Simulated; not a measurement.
Results of a calculation; reference values are marked as such.
Cn, configuration [Rn] 5f14 6d10 7s2 (a chosen configuration; the ground configuration is not known).

Level of theory: scalar-relativistic Kohn-Sham, SCAN, spin-polarised, spherical densities, finite nucleus; meta-GGA in the generalised Kohn-Sham scheme; Fermi nuclear charge, rms radius 6.07 fm (estimated from 0.836 A^(1/3) + 0.57 fm) (a radial shooting solver on a logarithmic mesh with Libxc functionals).

Energy parts (eV):
part                       energy
total                 -1276653.37
kinetic                1689491.03
electron-nucleus      -3402545.95
Hartree                 455002.50
exchange-correlation    -18600.95

Orbitals (lengths in bohr, moments of r in powers of bohr):
orbital  occ.  eigenvalue (eV)      <r^4>
1s          2        -192329.9  6.225e-08
2s          2        -39194.21  7.564e-06
2p          6        -29443.55  9.216e-06
3s          2        -10516.79  0.0002694
3p          6        -7910.293  0.0004014
3d         10        -6322.601  0.0003253
4s          2        -3007.384   0.005030
4p          6        -2163.115   0.008179
4d         10        -1556.446   0.009998
4f         14        -994.4439   0.009123
5s          2        -775.7097    0.07333
5p          6        -496.3663     0.1329
5d         10        -275.1526     0.2280
5f         14         -73.1110     0.5726
6s          2        -134.9024      1.306
6p          6         -61.3043      3.422
6d         10          -8.3526      23.93
7s          2          -9.5171      75.40

The highest occupied level is 6d at -8.353 eV. Summed over all electrons, <r^2> = 78.05 bohr^2, which gives a Langevin (diamagnetic) susceptibility term of -61.8 x 10^-6 cm^3/mol. The electron density at the nucleus is 4.052e+07 e/bohr^3 (large components only). The density falls to 0.001 e/bohr^3 at r = 4.29 bohr.

Cost: the run behind this took 0.33 s on one thread (processor not recorded).
